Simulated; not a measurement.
The numbers below are computed, except where a source is named.
Species: the neon ion Ne6+. Configuration: [He] 3s2 (not the ground configuration).

Level of theory: scalar-relativistic Kohn-Sham, B86b exchange with PBE correlation, spin-polarised, spherical densities, finite nucleus; Fermi nuclear charge, rms radius 3.0055 fm (a radial shooting solver on a logarithmic mesh with Libxc functionals).

Energy parts (eV):
part                     energy
total                 -2751.685
kinetic                2756.406
electron-nucleus      -5770.367
Hartree                 447.472
exchange-correlation   -185.196

Orbitals (lengths in bohr, moments of r in powers of bohr):
1s: occ. 2; eigenvalue (eV) -1092.859; <r^4> 0.002767; <r> 0.1563
3s: occ. 2; eigenvalue (eV) -84.4023; <r^4> 12.86; <r> 1.621

The highest occupied level is 3s at -84.402 eV. The electron density at the nucleus is 638.2 e/bohr^3 (large components only). Summed over all electrons, <r^2> = 6.032 bohr^2, which gives a Langevin (diamagnetic) susceptibility term of -4.78 x 10^-6 cm^3/mol.

The run behind this needed 0.08 s (wall time) on one thread (processor not recorded).
